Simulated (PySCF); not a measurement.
Computed with PySCF 2.14.0 with PBE-D3(BJ)/def2-TZVP // PBE-D3(BJ)/def2-SVP. All species are isolated molecules in the gas phase. One relaxed conformer stands for a flexible species; it need not be the lowest. 

Reference species: [Ta(F)4(CH3)] (neutral, multiplicity 1).

- HOMO–LUMO gap: 4.90 eV
- charge on the central atom (Mulliken): 1.38 e
- LUMO: -3.39 eV
- coordination number: 5

Changed species: [Ta(F)4(OH)] (Y = OH; the reference has Y = CH3).

Q: Give the shifts of the HOMO–LUMO gap, charge on the central atom (Mulliken), LUMO and coordination number.

A: the HOMO–LUMO gap goes up by 1.13 eV, to 6.03 eV; the charge on the central atom (Mulliken) goes up by 0.15 e, to 1.53 e; the LUMO rises by 0.10 eV, to -3.29 eV; the coordination number is nearly the same.
